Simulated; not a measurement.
Tm, 69 electrons, occupied as [Xe] 4f13 6s2 (the NIST ground configuration). Method: scalar-relativistic Kohn-Sham, OLYP, spin-unpolarised, spherical densities, finite nucleus; Fermi nuclear charge, rms radius 5.2256 fm; computed with a radial shooting solver on a logarithmic mesh with Libxc functionals.

Normalised radial functions P(r) = r R(r), r in bohr:

```
   r/bohr * 4p, o 6p, + 5d (the largest magnitude, 1.58, reaches the edge; | marks zero, & curves that meet)
 0.003757                             &*
 0.004444                             &*
 0.005215                             &*
 0.006169                             &*
 0.007239                             & *
 0.008564                             & *
  0.01005                             &  *
  0.01189                             &  *
  0.01395                             &   *
   0.0165                             &    *
  0.01937                             &     *
  0.02291                             &       *
   0.0271                             +o       *
   0.0318                             +o        *
  0.03762                             +o         *
  0.04415                             |&         *
  0.05222                             |&        *
  0.06129                             |&      *
   0.0725                             o+   *
  0.08508                             o*+
   0.1006                        *    o +
   0.1181                   *        o| +
   0.1397               *            o| +
   0.1639             *              o| +
   0.1939               *            o|+
   0.2276                     *       &
   0.2692                            +o *
   0.3159                           + |o          *
   0.3737                          +  |o                   *
   0.4386                          +  |o                        *
   0.5188                          +  |o                         *
   0.6088                           + o                      *
   0.7202                            o+                *
    0.852                           o | +        *
   0.9998                           o |   + *
    1.183                          o  |  *  +
    1.388                           o |*     +
    1.642                            o*       +
    1.927                             &       +
    2.279                             * o     +
    2.675                             *   o   +
    3.164                             *    o +
    3.713                             *     o+
    4.392                             *     +o
    5.154                             *    + o
    6.097                             *    + o
    7.155                             *   + o
    8.464                             *  + o
    9.932                             * + o
    11.75                             * +o
    13.79                             *+o
    16.31                             *&
    19.14                             &
    22.64                             &
```

4p: eigenvalue -326.59 eV, 2 radial nodes at r = 0.0871, 0.262 bohr, <r> = 0.528 bohr, 90 % of the charge inside 0.769 bohr. 6p (empty): eigenvalue -1.007 eV, 4 radial nodes at r = 0.0861, 0.251, 0.625, 1.84 bohr, <r> = 6.53 bohr, 90 % of the charge inside 10.2 bohr. 5d (empty): eigenvalue -0.568 eV, 2 radial nodes at r = 0.233, 0.716 bohr, <r> = 4.28 bohr, 90 % of the charge inside 8.07 bohr.

Timing: the calculation behind this took 0.23 s (wall time) on one thread (processor not recorded).
